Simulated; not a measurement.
Results of a calculation; reference values are marked as such.
Q: Excited configurations of the curium ion Cm74+: one electron is placed in a higher orbital outside [Ar] 3d3. The ground configuration is [Ar] 3d4. Code: a radial shooting solver on a logarithmic mesh with Libxc functionals. Model: Dirac Kohn-Sham, LDA (Slater exchange, Perdew-Wang correlation), spin-unpolarised, spherical densities, finite nucleus; open shells fill j = l - 1/2 first; Fermi nuclear charge, rms radius 5.8153 fm. Excitation = E - E(ground); binding = E(ion) - E, where the ion is the core of charge +75; n* = 75/sqrt(2 binding) in atomic units. These energies are relativistic, and a one-electron ion of charge +75 with no core already has n* below n in this formula (Dirac formula, point nucleus: 4f5/2 3.978, 5p1/2 4.860, 5d3/2 4.946, 7s1/2 6.853, 7p1/2 6.853, 7d3/2 6.940). The quantum defect is therefore taken as that value minus n*, so that it holds no relativistic shift of the bare ion.

| outer orbital | excitation (eV) | binding (eV) | n* | quantum defect | eigenvalue (eV) | <r> (bohr) |
|---|---|---|---|---|---|---|
| 4f5/2 | 4678.8 | 4958.2 | 3.929 | 0.049 | -4907.5 | 0.2261 |
| 5d3/2 | 6345.9 | 3291.0 | 4.822 | 0.124 | -3267.7 | 0.4244 |
| 7s1/2 | 7857.4 | 1779.5 | 6.558 | 0.295 | -1768.8 | 0.8590 |
| 7p1/2 | 7880.4 | 1756.6 | 6.601 | 0.253 | -1745.7 | 0.8572 |
| 7d3/2 | 7989.9 | 1647.0 | 6.817 | 0.123 | -1636.6 | 0.8883 |

Estimate the row for 5p1/2.

A: excitation (eV) 6028.8; binding (eV) 3608.1; n* 4.606; quantum defect 0.255; eigenvalue (eV) -3584.1; <r> (bohr) 0.4105. The Delta-SCF ionisation energy is 9637.0 eV (NIST Atomic Spectra Database: 9630 eV, theoretical). Self-interaction in the functional shifts the binding energies and quantum defects, so they are the method's values and not measured ones. Spin polarisation and multiplet splitting are left out, so open shells lie too high by an amount that depends on their filling.

Beside tabulated values, note that spin-unpolarised runs miss the spin-polarisation part of the exchange energy of open shells.

Timing: 8 timed runs behind this took 0.06 to 0.07 s of wall time each (median 0.07 s), on one thread (processor not recorded).
